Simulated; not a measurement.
Born–Oppenheimer molecular dynamics of C₄H₁₂FGa (18 atoms, charge 0, multiplicity 1). It starts at the highest image of a converged band, a first-order saddle point between two minima.

These are results of an electronic-structure code, RKS PBE/def2-SVP, not measurements.

```json
{
  "ensemble": "NVE (velocity Verlet)",
  "time step": "0.5 fs",
  "steps asked": "200",
  "starting velocities drawn for": "300 K",
  "seed": "11437"
}
```

First frame:

```xyz
18
Properties=species:S:1:pos:R:3
Ga 0.072 0.089 -0.339
H -0.066 0.594 1.381
C 1.933 0.385 -0.953
H 2.149 -0.418 -1.692
H 1.959 1.336 -1.529
C 2.969 0.386 0.177
H 4.003 0.515 -0.207
H 2.783 1.206 0.901
H 2.945 -0.562 0.752
C -1.738 0.065 -1.147
H -2.355 -0.599 -0.504
H -2.154 1.087 -1.008
C -1.809 -0.361 -2.619
H -2.851 -0.342 -3.005
H -1.211 0.305 -3.277
H -1.429 -1.392 -2.773
F 0.197 -1.518 0.994
H 0.053 -0.461 1.468
```

(1) How far do the bonds stretch over the last three quarters of this one trajectory? (Pairs bonded in most of those frames.)

Results:

(1) 
```tsv
bond	mean (Å)	spread (Å)	shortest	longest
Ga1–H2	1.668	0.044	1.60	1.76
Ga1–C3	2.002	0.060	1.89	2.08
Ga1–C10	1.985	0.030	1.93	2.03
C3–H4	1.113	0.007	1.10	1.13
C3–H5	1.115	0.023	1.08	1.15
C3–C6	1.536	0.046	1.46	1.60
C6–H7	1.113	0.010	1.10	1.13
C6–H8	1.112	0.016	1.09	1.14
C6–H9	1.112	0.014	1.09	1.14
C10–H11	1.113	0.011	1.10	1.14
C10–H12	1.116	0.030	1.07	1.16
C10–C13	1.532	0.009	1.52	1.55
C13–H14	1.113	0.014	1.09	1.14
C13–H15	1.112	0.014	1.09	1.13
C13–H16	1.112	0.015	1.09	1.14
F17–H18	0.981	0.027	0.93	1.03
```

Mean temperature of the second half: 193 K. The conserved energy stayed within 0.13 meV per atom of its start (net change 0.066 meV per atom), so the integration is sound. A run of 0.1 ps of so small a system gives no equilibrium averages. The orbitals stay closed-shell, which can raise the energy where a bond breaks towards radicals; this wasn't checked here.

Time of the run: 8 min on 4 threads of Intel(R) Xeon(R) Platinum 8259CL CPU @ 2.50GHz (Skylake/Cascade Lake) (shared host), peak memory 0.29 GiB.
